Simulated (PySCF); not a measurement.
# How methods differ on the ionisation energy of Db(97+)

Db(97+) [He] 2s2 2p4 [2p1/2^2 2p3/2^2, M_J = 2] → Db(98+) [He] 2s2 2p3 [2p1/2^2 2p3/2^1, M_J = 3/2], as a difference of total energies. Calculation: PySCF 2.14, in an even-tempered Gaussian basis (16 s from 110 bohr⁻², ratio 2.4; 14 p from 140 bohr⁻², ratio 2.4; 5 d from 460 bohr⁻², ratio 2.6; 4 f from 700 bohr⁻², ratio 2.6); the two-component X2C-1e Hamiltonian. Correlated levels: nothing frozen; the 26 highest virtual spinors dropped. "Screened" scales the spin-orbit matrix elements by Boettger's factors to mimic the two-electron term; Breit and QED terms are absent.

| method | ionisation energy (eV) |
| --- | --- |
| GHF (spin-free) | 36686.9 |
| GMP2 (spin-free) | 36689.0 |
| GHF (screened spin-orbit) | 34865.8 |
| GMP2 (screened spin-orbit) | 34866.8 |

For this ion Breit and QED terms and the two-electron picture change, all absent here, outweigh the correlation shift from GHF to GMP2.

The spin-free rows relax to the high-spin LS determinant and lack the spin-orbit shift.

The labels give the starting determinants; with spin-orbit coupling the two ends relaxed to ⟨J²⟩ = 6.00, ⟨L²⟩ = 3.41, ⟨S²⟩ = 1.43 and ⟨J²⟩ = 3.75, ⟨L²⟩ = 2.70, ⟨S²⟩ = 1.47.

For comparison: 34800 ± 400 eV (theoretical estimate listed by NIST; NIST Atomic Spectra Database, ionization energies).
